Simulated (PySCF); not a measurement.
Species: C7H10.
Numbering: `[CH3:1][C@@H:2]1[C@H:3]2[CH2:4][C@@H:5]3[C@H:6]2[C@H:7]13`

Structure used (GFN2-xTB), in Å, numbered top down from 1:
```xyz
17
C7H10 angstrom
C      2.0932   -0.3945   -0.0126
C      0.7236   -0.0307    0.5335
C     -0.4224   -0.8872   -0.0375
C     -1.6598   -0.3464    0.6923
C     -1.4348    0.9209   -0.1087
C     -0.6371    0.1837   -1.1431
C      0.0671    1.1217   -0.2083
H      2.8233    0.3689    0.2491
H      2.4253   -1.3448    0.4008
H      2.0564   -0.4811   -1.0963
H      0.7613    0.0449    1.6248
H     -0.2875   -1.9512   -0.1985
H     -2.5777   -0.8537    0.4009
H     -1.6044   -0.2826    1.7800
H     -2.1325    1.7296   -0.2489
H     -0.7062    0.1327   -2.2123
H      0.5053    2.0817   -0.4250
```

NICS = −σ at a ghost point: NICS(0) at the centroid of the ring atoms, NICS(1) 1 Å to either side along the normal of their mean plane, zz for the tensor component along that normal. Level: GIAO PBE0/pcSseg-1 (PySCF, non-relativistic, gas phase) on the GFN2-xTB geometry, one conformer.

Ring bond lengths (Å), with Mayer bond orders in brackets: C2–C3 1.540 (0.94), C3–C6 1.554 (0.90), C6–C7 1.500 (0.88), C7–C2 1.520 (0.94); C3–C4 1.535 (0.98), C4–C5 1.516 (0.98), C5–C6 1.500 (0.88), C6–C3 1.554 (0.90); C5–C6 1.500 (0.88), C6–C7 1.500 (0.88), C7–C5 1.518 (0.94).

Problem. What do the NICS probes read (ppm)?

Solution. 
```csv
ring,type,NICS(0),"NICS(1), two faces","NICS(1)zz, two faces",rms pucker (Å),"centre to ring atoms, mean (Å)"
C2–C3–C6–C7,4-membered carbocycle; formal bonds all single,-8.4,-9.8 / -1.1,-6.4 / 1.1,0.14,1.07
C3–C4–C5–C6,4-membered carbocycle; formal bonds all single,-7.0,-0.1 / -10.2,2.3 / -6.4,0.14,1.07
C5–C6–C7,3-membered carbocycle; formal bonds all single,-39.3,-10.2 / -7.7,-28.1 / -28.8,0.00,0.87
```

Problem. What can be read from them?

Solution. 
- C2–C3–C6–C7: mean NICS(1)zz -2.7 ppm, near zero. C2, C3, C6, C7 have four or more neighbours; no verdict on aromaticity is drawn. The two faces differ by 7.5 ppm, so no symmetry operation interchanges them.
- C3–C4–C5–C6: mean NICS(1)zz -2.1 ppm, near zero. C3, C4, C5, C6 have four or more neighbours; no verdict on aromaticity is drawn. The two faces differ by 8.7 ppm, so no symmetry operation interchanges them.
- C5–C6–C7: mean NICS(1)zz -28.4 ppm, shielded. C5, C6, C7 have four or more neighbours, so the value isn't read as a sign of a π ring current. NICS(0) lies 30 ppm below the mean NICS(1).

Problem. At the second NICS(1) probe listed for ring C5–C6–C7, 1 Å off the ring, how large is the induced field along the normal in 11.7 T applied along it?

Solution. NICSzz × B0 = -28.8 ppm × 11.7 T = -337 μT, against the applied field.

Problem. What are the shieldings of the ring atoms and their hydrogens in the same run (means over atoms taken as equivalent)?

Solution. 
| atoms | environment | σ isotropic (ppm) | principal values of the symmetric part, first atom (ppm) |
| --- | --- | --- | --- |
| C2 | four-membered-ring carbon | 140.3 | 122.0, 148.4, 150.6 |
| C3 | sp3 carbon at a ring junction | 141.8 | 128.4, 140.5, 156.6 |
| C4 | four-membered-ring carbon | 149.0 | 131.8, 153.9, 161.1 |
| C5 | sp3 carbon at a ring junction | 165.8 | 136.1, 152.3, 208.9 |
| C6 | sp3 carbon at a ring junction | 152.5 | 103.0, 142.9, 211.8 |
| C7 | sp3 carbon at a ring junction | 160.0 | 123.0, 149.3, 207.8 |
| H11 | methine hydrogen | 29.56 | 23.6, 29.2, 35.9 |
| H12 | methine hydrogen | 30.05 | 25.6, 28.0, 36.5 |
| H13 | methylene hydrogen | 29.09 | 26.0, 26.9, 34.3 |
| H14 | methylene hydrogen | 29.93 | 25.1, 26.8, 37.9 |
| H15 | methine hydrogen | 29.94 | 24.3, 26.2, 39.3 |
| H16 | methine hydrogen | 28.73 | 24.3, 26.2, 35.7 |
| H17 | methine hydrogen | 30.16 | 24.8, 26.9, 38.8 |

Run time: the PBE0/pcSseg-1 NMR shielding run behind this (17 atoms in its input) needed 19 s (wall time) on one thread of Arm Neoverse V1, with a peak memory of 0.76 GiB. The machine was shared with other jobs, which can slow a run.
